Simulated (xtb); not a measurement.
C₆H₅CuO, charge +1, doublet, at the geometry of the source list (GFN-xTB shapes and energies of metal compounds can be far from the true ones) (the multiplicity is a formal guess); GFN1-xTB with ALPB(acetone) run with xtb 6.7.1.

xtb was given this input:
```
$ xtb mol.xyz --gfn 1 --chrg 1 --uhf 1 --alpb acetone --json

# file mol.xyz
13

Cu     0.52210000     0.22760000     0.87150000
C     -1.36000000    -0.37300000     0.03070000
C     -0.37400000    -1.32420000    -0.31370000
C      0.61420000    -0.67010000    -1.08020000
C      0.23970000     0.68570000    -1.21030000
C     -0.97990000     0.86930000    -0.52410000
H     -2.27850000    -0.57650000     0.55420000
H     -0.41180000    -2.37850000    -0.09940000
H      1.46170000    -1.13940000    -1.54970000
H      0.75220000     1.42950000    -1.79600000
H     -1.55940000     1.77620000    -0.49780000
O      1.97340000     0.86150000     3.28510000
C      1.40040000     0.61180000     2.32980000
```

It wrote (shortened):

```
   ID    Z sym.   atoms
    1   29 Cu     1
    2    6 C      2-6, 13
    3    1 H      7-11
    4    8 O      12

           -------------------------------------------------
          |                Calculation Setup                |
           -------------------------------------------------

molecular fragmentation (1/2 indicates fragments):
1111111111122
# atoms in fragment 1/2:    11     2
 fragment masses (1/2) :      128.64       28.01
CMA distance (Bohr)    :   6.239
constraining FC (au)   :  0.0500

           -------------------------------------------------
          |                 G F N 1 - x T B                 |
           -------------------------------------------------

      * Solvation model:               ALPB
        Solvent                        acetone
        Parameter file                 internal GFN1-xTB/ALPB
        Dielectric constant                2.0700E+01
        Reference state                gsolv [1 M gas/solution]
        Free energy shift                  1.3295E-02 Eh       8.3427E+00 kcal/mol
        Temperature                        2.9815E+02 K
        Density                            7.9000E-01 kg/L
        Solvent mass                       5.8080E+01 g/mol
        Interaction kernel             P16
        Born radius scaling (c1)           2.0185E+00
        Born radii integrator          GBOBC
        Born offset                        0.0000E+00 a0       0.0000E+00 AA
        H-bond correction              true
        Ion screening                  false
        Surface tension                    1.0000E-05 Eh       1.5569E+01 dyn/cm
        Grid points                               230 per atom

          ...................................................
          :                      SETUP                      :
          :.................................................:
          :  # basis functions                  48          :
          :  # atomic orbitals                  47          :
          :  # shells                           27          :
          :  # electrons                        45          :
          :  # halogen bonds                     0          :
          :  max. iterations                   250          :
          :  Hamiltonian                  GFN1-xTB          :
          :  restarted?                      false          :
          :  GBSA solvation                   true          :
          :  PC potential                    false          :
          :  electronic temp.          300.0000000     K    :
          :  accuracy                    1.0000000          :
          :  -> integral cutoff          0.2500000E+02      :
          :  -> integral neglect         0.1000000E-07      :
          :  -> SCF convergence          0.1000000E-05 Eh   :
          :  -> wf. convergence          0.2000000E-04 e    :
          :  Broyden damping             0.4000000          :
          :  net charge                          1          :
          :  unpaired electrons                  1          :
          ...................................................

 iter      E             dE          RMSdq      gap      omega  full diag
   1    -24.2827609 -0.242828E+02  0.101E+01    3.86       0.0  T
   2    -24.3579165 -0.751555E-01  0.597E+00    2.54       1.0  T
   3    -24.3206050  0.373115E-01  0.279E+00    3.71       1.0  T
   4    -24.3830801 -0.624751E-01  0.208E-01    2.89       1.0  T
   5    -24.3832466 -0.166437E-03  0.705E-02    2.91       1.0  T
   6    -24.3832711 -0.245279E-04  0.126E-02    2.90       2.2  T
   7    -24.3832719 -0.822194E-06  0.105E-02    2.91       2.7  T
   8    -24.3832723 -0.388712E-06  0.553E-03    2.91       5.0  T
   9    -24.3832724 -0.137543E-06  0.158E-03    2.91      17.6  T
  10    -24.3832725 -0.203032E-07  0.572E-05    2.91     484.5  T
  11    -24.3832725 -0.350440E-10  0.457E-06    2.91    6062.5  T

   *** convergence criteria satisfied after 11 iterations ***

[...]
         :: total energy             -24.063591545729 Eh    ::
[...]
        22        1.5128           -0.4759606             -12.9515
        23        1.4872           -0.4758635             -12.9489 (HOMO)
        24                         -0.3689681             -10.0401 (LUMO)
        25                         -0.3689517             -10.0397
        26                         -0.2699032              -7.3444
        27                         -0.2697413              -7.3400
        28                         -0.1491447              -4.0584
        29                         -0.1490955              -4.0571
        30                         -0.1407792              -3.8308
        31                         -0.1226389              -3.3372
        32                         -0.1226010              -3.3361
        33                         -0.0148025              -0.4028
        34                         -0.0145827              -0.3968
       ...                                ...                  ...
        47                          1.3695981              37.2687
      -------------------------------------------------------------
                  HL-Gap            0.1068955 Eh            2.9088 eV
             Fermi-level           -0.4491639 Eh          -12.2224 eV

  Mulliken/CM5 charges         n(s)   n(p)   n(d)
     1Cu    0.47174  0.69822   0.499  0.765  9.264
     2C    -0.03241 -0.11675   1.085  2.947  0.000
     3C    -0.03389 -0.11816   1.084  2.950  0.000
     4C    -0.03269 -0.11682   1.085  2.948  0.000
     5C    -0.03270 -0.11683   1.085  2.948  0.000
     6C    -0.03390 -0.11816   1.084  2.950  0.000
     7H     0.11140  0.16717   0.889  0.000  0.000
     8H     0.11121  0.16700   0.889  0.000  0.000
     9H     0.11131  0.16710   0.889  0.000  0.000
    10H     0.11135  0.16713   0.889  0.000  0.000
    11H     0.11117  0.16696   0.889  0.000  0.000
    12O    -0.23807 -0.28770   1.720  4.518  0.000
    13C     0.37546  0.34085   1.287  2.337  0.000

Wiberg/Mayer (AO) data.
largest (>0.10) Wiberg bond orders for each atom

 ---------------------------------------------------------------------------
     #   Z sym  total        # sym  WBO       # sym  WBO       # sym  WBO
 ---------------------------------------------------------------------------
     1  29 Cu   2.613 --    13 C    1.042     2 C    0.282     4 C    0.280
                             5 C    0.280     3 C    0.279     6 C    0.279
                            12 O    0.127
     2   6 C    3.864 --     6 C    1.273     3 C    1.272     7 H    0.954
                             1 Cu   0.282
     3   6 C    3.866 --     4 C    1.277     2 C    1.272     8 H    0.954
                             1 Cu   0.279
     4   6 C    3.865 --     3 C    1.277     5 C    1.271     9 H    0.954
                             1 Cu   0.280
     5   6 C    3.864 --     6 C    1.277     4 C    1.271    10 H    0.954
                             1 Cu   0.280
     6   6 C    3.866 --     5 C    1.277     2 C    1.273    11 H    0.954
                             1 Cu   0.279
     7   1 H    0.983 --     2 C    0.954
     8   1 H    0.983 --     3 C    0.954
     9   1 H    0.983 --     4 C    0.954
    10   1 H    0.983 --     5 C    0.954
    11   1 H    0.984 --     6 C    0.954
    12   8 O    2.417 --    13 C    2.250     1 Cu   0.127
    13   6 C    3.364 --    12 O    2.250     1 Cu   1.042
 ---------------------------------------------------------------------------

Topologies differ in total number of bonds
Writing topology from bond orders to xtbtopo.mol

 dipole moment from electron density (au)
     X       Y       Z
   0.1876   0.0808   0.3137  total (Debye):    0.952

           -------------------------------------------------
          | TOTAL ENERGY              -24.063591545729 Eh   |
          | GRADIENT NORM               0.077962858423 Eh/α |
          | HOMO-LUMO GAP               2.908773550210 eV   |
           -------------------------------------------------

normal termination of xtb
```
